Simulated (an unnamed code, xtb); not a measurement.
# Relative energy of two structures of C3H7Ga

Structure I: `C/C=[CH]/[GaH2]`, a singlet. Structure II: a singlet given by its coordinates. Both are isolated molecules in the gas phase, relaxed with PBE0-D4/def2-SVP; the shapes shown needn't be the lowest conformers.

I (Å):

```yaml
atoms:
  - { symbol: C, position_ang: [-2.3690, -0.8045, -0.4546] }
  - { symbol: C, position_ang: [-0.8909, -0.8106, -0.2506] }
  - { symbol: C, position_ang: [-0.2391, -0.4376, 0.8673] }
  - { symbol: Ga, position_ang: [1.6992, -0.5092, 0.9593] }
  - { symbol: H, position_ang: [-2.6436, -0.1618, -1.3082] }
  - { symbol: H, position_ang: [-2.9051, -0.4487, 0.4371] }
  - { symbol: H, position_ang: [-2.7340, -1.8157, -0.7025] }
  - { symbol: H, position_ang: [-0.3031, -1.1581, -1.1138] }
  - { symbol: H, position_ang: [-0.8503, -0.0948, 1.7143] }
  - { symbol: H, position_ang: [2.4600, -1.0179, -0.3223] }
  - { symbol: H, position_ang: [2.4887, -0.0811, 2.2494] }
```

II (Å):

```xyz
11

C    -0.6356    1.2940   -0.3062
C    -0.8966   -0.0210   -0.0801
C    -0.2202   -0.8635    0.9168
Ga    1.3431   -0.5640   -0.3258
H    -1.0829    1.8172   -1.1539
H    -0.0449    1.8907    0.3961
H    -1.5185   -0.5410   -0.8208
H    -0.0140   -0.3796    1.8796
H    -0.6339   -1.8699    1.0290
H     1.4050   -1.3291   -1.6880
H     2.3638    0.5093    0.1740
```

Close contacts (Å): C1–C2 1.36, C2–C3 1.47, C2–Ga4 2.32, C3–Ga4 2.02, C1–H5 1.09, C1–H6 1.09, C2–H7 1.10, C3–H8 1.10, C3–H9 1.09, Ga4–H10 1.56, Ga4–H11 1.56.

Estimate which is lower in electronic energy at CCSD(T)/def2-SVP + ΔMP2/def2-TZVPP, and by roughly how much.

Too close to call at this level: CCSD(T)/def2-SVP + ΔMP2/def2-TZVPP gives E(II) − E(I) = +5.44 kJ/mol.

The same difference at several levels:

| level | geometry | E(II) − E(I) (kJ/mol) | departure from the last row (kJ/mol) | job, with rough time for the two |
| --- | --- | --- | --- | --- |
| PBE0-D4/def2-SVP | PBE0-D4/def2-SVP | +5.54 | +0.10 | optimisation, 93 s |
| HF/def2-SVP | PBE0-D4/def2-SVP | +37.14 | +31.70 | part of the CCSD(T) run |
| MP2/def2-SVP | PBE0-D4/def2-SVP | +12.60 | +7.15 | part of the CCSD(T) run |
| CCSD(T)/def2-SVP | PBE0-D4/def2-SVP | +16.60 | +11.16 | single point |
| CCSD(T)/def2-SVP + ΔMP2/def2-TZVPP | PBE0-D4/def2-SVP | +5.44 |  | single point, 19 s |

The largest departure from CCSD(T)/def2-SVP + ΔMP2/def2-TZVPP is that of HF/def2-SVP, 31.70 kJ/mol. Levels run at GFN2-xTB geometries aren't shown. The last row adds to CCSD(T) the change of the MP2 difference between the two basis sets, here −11.16 kJ/mol.

With harmonic frequencies from PBE0-D4/def2-SVP (ideal gas, rigid rotor, one conformer each, 298.15 K, 1 atm): on the last row, ΔE + ΔZPE = +6.61, ΔH = +5.08, ΔG = +8.48 kJ/mol.

The correlated steps freeze 12 core orbitals; the filled d shell of Ga is correlated, in a basis made for valence electrons. Mirror images aren't counted in ΔG. Run with the unnamed code; the last row on 2 threads of Intel(R) Xeon(R) 6975P-C (Granite Rapids) on a shared host.

Timing: 14 timed runs behind this (inputs of 11 atoms), on 2 threads of Intel Xeon 6975P-C (Granite Rapids). The machines were shared with other jobs. The unnamed code was a development build.
